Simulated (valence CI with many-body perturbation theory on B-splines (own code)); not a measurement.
E1 transitions of Ra V

Method: relativistic CI+MBPT: six valence electrons over a frozen Dirac-Fock core [Xe] 4f14 5d10, radial functions for each j: 9 s, 9 p, 8 d, 6 f, 3 g, 1 h, with the one-electron correlation potential Σ1 (screened to all orders), the two-electron term Σ2, the three-electron term Σ3, Breit, model QED; selected single and double excitations, second order for the rest, scaled by the run's own slope (own B-spline code, finite nucleus).

With an open or low-lying f shell, different configurations can be misplaced against each other by up to about 5,000 cm⁻¹. No measured levels were compared; by estimate levels hold to about 250 cm⁻¹ or 0.2 % of their energy and the worst to 1 %, as in measured heavy ions of charge 2 to 7; those with d or f electrons hold less well. Among the levels kept, up to 730 cm⁻¹ of a level comes from second order outside the variational space, and about a tenth of that is noise between levels of different J, which matters for small intervals.

Lines 51 to 100 of 137 in falling wavelength, among levels below 25.135 eV, chosen from the strongest by gf and those to the six lowest levels. Wavelengths and rates use the calculated energies, so an error of 300 cm⁻¹ moves a line at 398.8 nm by 1.2 % and its rate by three times that or more. Electric multipoles are in the length gauge, E1 and E2 with the static RPA response of the core. Weak lines are less certain than strong ones. Lines between different terms over intervals too small for the method are left out, as are lines whose strength nearly cancels. The highest levels of a list are the least certain.

Levels are named by their leading jj configuration (3d3/2^4 stands for four electrons in 3d with j = 3/2), which in mixed levels can hold well under half, so a name can repeat and another be missing. Letters in brackets count levels of one name in rising energy.

```
λ vac (nm)                           Upper                            Lower   A (s⁻¹)  log gf  Branch %
     398.8  (6s^2 6p1/2 6p3/2^2 6d3/2) J=3   (5f7/2 6s^2 6p1/2^2 6p3/2) J=2  4.14e+03   -4.16       0.0
     397.9  (5f5/2 6s^2 6p1/2 6p3/2^2) J=1  (6s^2 6p1/2^2 6p3/2 7s) J=2 [b]  9.56e+04   -3.17       3.5
     394.2  (5f5/2 6s^2 6p1/2 6p3/2^2) J=2  (6s^2 6p1/2^2 6p3/2 7s) J=2 [a]  1.61e+05   -2.73      10.4
     378.0        (6s 6p1/2^2 6p3/2^3) J=1   (5f5/2 6s^2 6p1/2^2 6p3/2) J=2  5.58e+05   -2.45       0.0
     361.6  (5f5/2 6s^2 6p1/2 6p3/2^2) J=3   (6s^2 6p1/2^2 6p3/2 6d5/2) J=3  7.61e+04   -2.98       9.2
     355.2  (5f5/2 6s^2 6p1/2 6p3/2^2) J=2   (6s^2 6p1/2^2 6p3/2 6d5/2) J=3  1.02e+05   -3.01       6.6
     351.8  (6s^2 6p1/2 6p3/2^2 6d3/2) J=3   (5f7/2 6s^2 6p1/2^2 6p3/2) J=4  2.73e+04   -3.45       0.0
     348.6  (5f5/2 6s^2 6p1/2 6p3/2^2) J=1  (6s^2 6p1/2^2 6p3/2 7s) J=2 [a]  4.57e+04   -3.60       1.7
     338.9  (5f7/2 6s^2 6p1/2 6p3/2^2) J=4   (6s^2 6p1/2^2 6p3/2 6d5/2) J=3  8.22e+04   -2.89      13.3
     332.6  (5f5/2 6s^2 6p1/2 6p3/2^2) J=2   (6s^2 6p1/2^2 6p3/2 6d5/2) J=1  7.62e+04   -3.20       4.9
     320.9  (6s^2 6p1/2 6p3/2^2 6d5/2) J=3   (5f7/2 6s^2 6p1/2^2 6p3/2) J=4  1.28e+04   -3.86       0.0
     319.1  (6s^2 6p1/2 6p3/2^2 6d5/2) J=4   (5f7/2 6s^2 6p1/2^2 6p3/2) J=4  7.91e+03   -3.96       7.6
     307.7  (5f5/2 6s^2 6p1/2 6p3/2^2) J=4   (6s^2 6p1/2^2 6p3/2 6d5/2) J=3  2.30e+04   -3.53       4.2
     299.5  (5f5/2 6s^2 6p1/2 6p3/2^2) J=1   (6s^2 6p1/2^2 6p3/2 6d5/2) J=1  4.11e+05   -2.78      14.9
     294.9  (6s^2 6p1/2 6p3/2^2 6d3/2) J=2   (5f7/2 6s^2 6p1/2^2 6p3/2) J=3  7.07e+04   -3.34       0.0
     286.7  (6s^2 6p1/2 6p3/2^2 6d3/2) J=0   (5f5/2 6s^2 6p1/2^2 6p3/2) J=1  5.29e+04   -4.19       0.0
     273.5  (6s^2 6p1/2 6p3/2^2 6d3/2) J=1   (5f5/2 6s^2 6p1/2^2 6p3/2) J=1  3.47e+04   -3.93       0.0
     271.3  (6s^2 6p1/2 6p3/2^2 6d3/2) J=2   (5f5/2 6s^2 6p1/2^2 6p3/2) J=2  2.44e+04   -3.87       0.0
     267.2  (6s^2 6p1/2^2 6p3/2 6d3/2) J=1               (6s^2 6p3/2^4) J=0  1.19e+04   -4.42       0.0
     262.7  (6s^2 6p1/2 6p3/2^2 6d3/2) J=1   (5f5/2 6s^2 6p1/2^2 6p3/2) J=2  1.67e+05   -3.28       0.0
     246.4  (6s^2 6p1/2 6p3/2^2 6d5/2) J=4   (5f7/2 6s^2 6p1/2^2 6p3/2) J=5  3.02e+04   -3.61      29.1
     239.5  (6s^2 6p1/2 6p3/2^2 6d3/2) J=3   (5f5/2 6s^2 6p1/2^2 6p3/2) J=4  1.30e+05   -3.11       0.0
     239.3  (5f5/2 6s^2 6p1/2 6p3/2^2) J=3   (6s^2 6p1/2^2 6p3/2 6d5/2) J=4  1.17e+04   -4.15       1.4
     238.6  (6s^2 6p1/2 6p3/2^2 6d3/2) J=2   (5f5/2 6s^2 6p1/2^2 6p3/2) J=3  6.42e+04   -3.56       0.0
     236.7  (6s^2 6p1/2 6p3/2^2 6d5/2) J=3   (5f5/2 6s^2 6p1/2^2 6p3/2) J=2  1.22e+05   -3.14       0.3
     231.0  (5f5/2 6s^2 6p1/2 6p3/2^2) J=3   (6s^2 6p1/2^2 6p3/2 6d5/2) J=2  2.43e+05   -2.87      29.3
     229.1  (5f7/2 6s^2 6p1/2 6p3/2^2) J=4   (6s^2 6p1/2^2 6p3/2 6d5/2) J=4  3.25e+05   -2.64      52.6
     224.4  (6s^2 6p1/2 6p3/2^2 6d3/2) J=3   (5f5/2 6s^2 6p1/2^2 6p3/2) J=3  4.21e+04   -3.65       0.0
     223.8  (6s^2 6p1/2 6p3/2^2 6d5/2) J=4   (5f5/2 6s^2 6p1/2^2 6p3/2) J=4  2.15e+04   -3.84      20.7
     214.4  (5f5/2 6s^2 6p1/2 6p3/2^2) J=4   (6s^2 6p1/2^2 6p3/2 6d5/2) J=4  4.66e+05   -2.54      85.9
     214.4  (5f7/2 6s^2 6p1/2 6p3/2^2) J=5   (6s^2 6p1/2^2 6p3/2 6d5/2) J=4  2.23e+05   -2.77      95.0
     211.4  (6s^2 6p1/2 6p3/2^2 6d5/2) J=3   (5f5/2 6s^2 6p1/2^2 6p3/2) J=3  3.86e+04   -3.74       0.1
     211.1  (5f5/2 6s^2 6p1/2 6p3/2^2) J=2   (6s^2 6p1/2^2 6p3/2 6d3/2) J=1  1.87e+05   -3.20      12.1
     210.6  (6s^2 6p1/2 6p3/2^2 6d5/2) J=4   (5f5/2 6s^2 6p1/2^2 6p3/2) J=3  3.96e+04   -3.63      38.1
     207.9  (5f7/2 6s^2 6p1/2 6p3/2^2) J=4   (6s^2 6p1/2^2 6p3/2 6d3/2) J=3  1.99e+05   -2.94      32.2
     203.4  (5f5/2 6s^2 6p1/2 6p3/2^2) J=3   (6s^2 6p1/2^2 6p3/2 6d3/2) J=2  6.51e+04   -3.55       7.9
     203.1  (5f5/2 6s^2 6p1/2 6p3/2^2) J=1   (6s^2 6p1/2^2 6p3/2 6d3/2) J=0  3.48e+05   -3.19      12.6
     201.3  (5f5/2 6s^2 6p1/2 6p3/2^2) J=2   (6s^2 6p1/2^2 6p3/2 6d3/2) J=2  2.44e+05   -3.13      15.7
     197.3  (5f5/2 6s^2 6p1/2 6p3/2^2) J=1   (6s^2 6p1/2^2 6p3/2 6d3/2) J=1  6.32e+05   -2.96      22.9
     195.8  (5f5/2 6s^2 6p1/2 6p3/2^2) J=4   (6s^2 6p1/2^2 6p3/2 6d3/2) J=3  2.15e+04   -3.95       4.0
     188.7  (5f5/2 6s^2 6p1/2 6p3/2^2) J=1   (6s^2 6p1/2^2 6p3/2 6d3/2) J=2  1.77e+05   -3.55       6.4
     182.7  (6s^2 6p1/2^2 6p3/2 6d5/2) J=1               (6s^2 6p3/2^4) J=0  1.02e+05   -3.81       0.0
     147.7     (6s^2 6p1/2^2 6p3/2 7s) J=1               (6s^2 6p3/2^4) J=0  3.53e+05   -3.46       0.0
     140.3        (6s 6p1/2^2 6p3/2^3) J=1               (6s^2 6p3/2^4) J=0  1.78e+05   -3.80       0.0
     120.7  (6s^2 6p1/2 6p3/2^2 6d3/2) J=1               (6s^2 6p3/2^4) J=0  9.18e+04   -4.22       0.0
     106.0  (6s^2 6p1/2^2 6p3/2 6d3/2) J=1         (6s^2 6p1/2 6p3/2^3) J=2  8.13e+05   -3.39       0.1
     105.3  (6s^2 6p1/2^2 6p3/2 6d3/2) J=3         (6s^2 6p1/2 6p3/2^3) J=2  5.57e+05   -3.19       0.2
     102.1  (6s^2 6p1/2^2 6p3/2 6d5/2) J=2         (6s^2 6p1/2 6p3/2^3) J=2  7.89e+06   -2.21       0.6
     101.1  (6s^2 6p1/2^2 6p3/2 6d3/2) J=2         (6s^2 6p1/2 6p3/2^3) J=1  1.48e+06   -2.94       0.7
     98.80  (6s^2 6p1/2^2 6p3/2 6d3/2) J=1         (6s^2 6p1/2 6p3/2^3) J=1  2.19e+06   -3.02       0.3
```

(1) How does gf follow from A for the line at 105.3 nm?

Results:

(1) gf = 1.4992 × (2J+1)_upper × A / σ², with σ = 95001 cm⁻¹ and 2J+1 = 7: gf = 0.000647.

Cost: the run behind this took 42 min of wall time on one thread of Intel Xeon at 2.3 GHz. The host was shared with other jobs, which can slow a run.
